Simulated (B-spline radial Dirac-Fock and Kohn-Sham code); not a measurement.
**Relativistic shifts of the levels of Md⁵³⁺**

System: mendelevium as Md⁵³⁺ in the configuration [Kr] 4d10 4f2.

Both columns are ΔSCF binding energies of the configuration average from a radial finite-basis atomic code: non-relativistic Hartree-Fock with a point nucleus, and Dirac-Fock with a finite nucleus and the Coulomb interaction alone, averaged over the two j levels with weights 2j+1.

| shell | Hartree-Fock (eV) | Dirac-Fock (eV) | shift (eV) | shift (%) |
| --- | --- | --- | --- | --- |
| 1s | 125249.0 | 149240.3 | +23991.35 | +19.15 |
| 2s | 24459.6 | 31231.7 | +6772.02 | +27.69 |
| 2p | 23790.4 | 26171.5 | +2381.09 | +10.01 |
| 3s | 8285.7 | 10111.8 | +1826.14 | +22.04 |
| 3p | 7960.3 | 8688.2 | +727.90 | +9.14 |
| 3d | 7364.8 | 7367.2 | +2.36 | +0.03 |
| 4s | 3805.5 | 4416.9 | +611.34 | +16.06 |
| 4p | 3648.8 | 3904.6 | +255.79 | +7.01 |
| 4d | 3362.7 | 3386.1 | +23.41 | +0.70 |
| 4f | 3022.8 | 2989.6 | -33.26 | -1.10 |

Relativity binds 1s, 2s, 2p, 3s, 3p, 3d, 4s, 4p, 4d more strongly, among those listed most of all 2s in relative terms, and 4f more weakly, because the contracted s and p shells screen the nucleus better.

Values without a named source are computed, but for edge energies of neutral atoms, which are taken from tables.
